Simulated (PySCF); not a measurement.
A survey of ²⁹Si NMR shifts

- shielding tensors at PBE0/pcSseg-1 (GIAO)
- GFN2-xTB structure
- code: PySCF 2.14.0 with density-fitted response routines
- non-relativistic, isolated molecule, one conformer, fast rotation and ring inversion assumed for equivalent nuclei

Shieldings were converted by a linear fit to measured shifts: ²⁹Si: δ = 279.94 − 0.822σ (rms 8.9 ppm, 72 shifts, 25.8 ppm with the 6 outliers that the fit left out vs TMS, solution or neat liquid). Occasional misses reach two or three times the rms, and more in compound classes unlike the fitted ones.

(1) Give the ²⁹Si shifts of `CCOC[Si@H](C)[SiH3]`, `FCC(F)(F)OCC[SiH3]`, `CC[SiH2]CC[SiH2]O`.

(2) Order these by ²⁹Si shift, lowest first.
A. CCCO[Si](F)(F)CF
B. CCCOC(F)(F)[SiH2]F
C. CN(C)[C@@H]1C=N[SiH2]C1

## Answers

(1) 
| compound | environment | δ (ppm) |
| --- | --- | --- |
| [CH3:1][CH2:2][O:3][CH2:4][Si@H:5]([CH3:6])[SiH3:7] | Si5: silicon bonded to 2 C, Si, H | -35.5 |
| [CH3:1][CH2:2][O:3][CH2:4][Si@H:5]([CH3:6])[SiH3:7] | Si7: silicon bonded to Si, 3 H | -102.5 |
| FCC(F)(F)OCC[SiH3] | silicon bonded to C, 3 H | -69.7 |
| [CH3:1][CH2:2][SiH2:3][CH2:4][CH2:5][SiH2:6][OH:7] | Si6: silicon bonded to C, O, 2 H | -16.0 |
| [CH3:1][CH2:2][SiH2:3][CH2:4][CH2:5][SiH2:6][OH:7] | Si3: silicon bonded to 2 C, 2 H | -34.0 |

(2) A (-62.8 ppm, silicon bonded to C, 2 F, O), B (-17.9 ppm, silicon bonded to C, F, 2 H), C (-6.1 ppm, silicon bonded to C, N, 2 H, in a 5-membered ring).

Cost: 6 timed runs behind this (PBE0/pcSseg-1 NMR shielding; inputs of 18 to 21 atoms) took 41 to 69 s of wall time each (median 53 s), on one thread of various Arm Neoverse processors. The hosts were shared with other jobs.
